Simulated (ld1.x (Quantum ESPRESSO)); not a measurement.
**Building the ultrasoft potential for praseodymium (LDA (PZ), scalar-relativistic).**

* Element: praseodymium
* Generator: ld1.x (Quantum ESPRESSO) 7.5
* Type: ultrasoft
* Functional: LDA (PZ)
* Relativity: scalar-relativistic
* Frozen core: [Kr] 4d10
* Valence charge: 13
* Reference configuration: 4f3 5s2 5p6 5d0 6s0 6p0 (charge +2)
* Partial waves: 5s (bound): rcut 2.10, rcutus 2.35 bohr; 6s (bound, empty): rcut 2.10, rcutus 2.35 bohr; 5p (bound): rcut 2.20, rcutus 2.30 bohr; 6p (bound, empty): rcut 2.20, rcutus 2.30 bohr; 5d (bound, empty): rcut 2.55, rcutus 2.75 bohr; 5d channel at 1.1 Ry: rcut 2.55, rcutus 2.75 bohr; 4f (bound): rcut 1.80, rcutus 1.95 bohr; 4f channel at 0.45 Ry: rcut 1.80, rcutus 1.95 bohr
* Local potential: all-electron potential smoothed inside 2.00 bohr (lloc = -1)
* Core correction: a·sin(br)/r model core inside 1.45 bohr
* Augmentation charge: built from norm-conserving waves at rcut, not smoothed further

All-electron outer shells of the reference configuration (LDA (PZ), scalar-relativistic, ld1.x):

```csv
shell,level (eV),outermost node (bohr),outermost maximum (bohr)
4p,-227.43,0.32,0.60
4d,-123.11,0.30,0.64
5s,-51.98,0.74,1.35
5p,-34.30,0.79,1.53
4f,-14.12,–,0.69
5d,-13.64,0.90,2.14
6s,-13.21,1.78,3.35
6p,-9.40,2.09,4.04
```

Task: Does the generator finish with these settings?

Result: Yes, a potential is produced.

Task: Is the overlap operator S = 1 + Σ q|β⟩⟨β| positive definite (Bessel basis up to 400 Ry)?

Result: Yes: its lowest eigenvalue is 0.05 (s channel).

Its largest configuration-test error is -3503 meV (4f2 5s2 5p6 5d0 6s0 6p0), which is poor. Test run stopped at test 6 of 9 (negative rho).

A Bessel basis up to 400 Ry misses an occupied level by 1.20 Ry, so cutoffs and ghosts were not judged.

The run behind this took 2.6 s of wall time on one thread (processor not recorded).
